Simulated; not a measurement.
`NPNCF` + `C[SiH2]F` → `C[SiH](F)PN` + `NCF`  (formal exchange of groups at a P–N bond)

Isolated molecules relaxed with PBE0-D4/def2-TZVP; ΔE leaves out vibrations. CBS: MP2 limit from def2 TZ/QZ plus the TZ coupled-cluster correction, frozen cores. Functionals use def2-TZVPP. One conformer a species, not always the lowest.

```json
{"level": "PBE-D4", "ΔE (kJ/mol)": "-8.3", "difference from CCSD(T)/CBS": "-11.7"}
{"level": "B2PLYP", "ΔE (kJ/mol)": "6.4", "difference from CCSD(T)/CBS": "3.0"}
{"level": "PBE", "ΔE (kJ/mol)": "-7.6", "difference from CCSD(T)/CBS": "-11.0"}
{"level": "r2SCAN", "ΔE (kJ/mol)": "-2.1", "difference from CCSD(T)/CBS": "-5.5"}
{"level": "PBE0", "ΔE (kJ/mol)": "-5.1", "difference from CCSD(T)/CBS": "-8.5"}
{"level": "SCS-MP2/def2-TZVPP", "ΔE (kJ/mol)": "11.5", "difference from CCSD(T)/CBS": "8.1"}
{"level": "CCSD/def2-TZVPP", "ΔE (kJ/mol)": "5.9", "difference from CCSD(T)/CBS": "2.5"}
{"level": "CCSD(T)/def2-TZVPP", "ΔE (kJ/mol)": "5.3", "difference from CCSD(T)/CBS": "1.9"}
{"level": "HF/def2-QZVPP", "ΔE (kJ/mol)": "14.2", "difference from CCSD(T)/CBS": "10.8"}
{"level": "MP2/CBS(def2)", "ΔE (kJ/mol)": "6.7", "difference from CCSD(T)/CBS": "3.3"}
{"level": "CCSD(T)/CBS", "ΔE (kJ/mol)": "3.4", "difference from CCSD(T)/CBS": "0"}
```

Largest T1 diagnostic among the species: 0.012.

In def2-TZVPP, CCSD(T) changes the Hartree–Fock value by −7.9 kJ/mol (the triples alone add −0.6 kJ/mol) and MP2 changes it by −4.6 kJ/mol.

CCSD(T)/CBS has its own doubt, a few kJ/mol and more with outer-core shells, so smaller differences from it don't rank the levels.

Wall times of runs on species here (7 to 12 atoms): PBE-D4/def2-TZVPP single point (4 runs), 1 to 1.8 s each; MP2/def2-QZVPP single point (4 runs), 6 to 16 s each; PBE0-D4/def2-TZVP relaxation (4 runs), 8 to 20 s each; PBE0-D4/def2-TZVP vibrational analysis (3 runs), 32 to 59 s each. They ran on 2 to 4 threads of various AMD EPYC, Arm Neoverse and Intel Xeon processors (where recorded). Some hosts were shared with other jobs. The program was a development build.
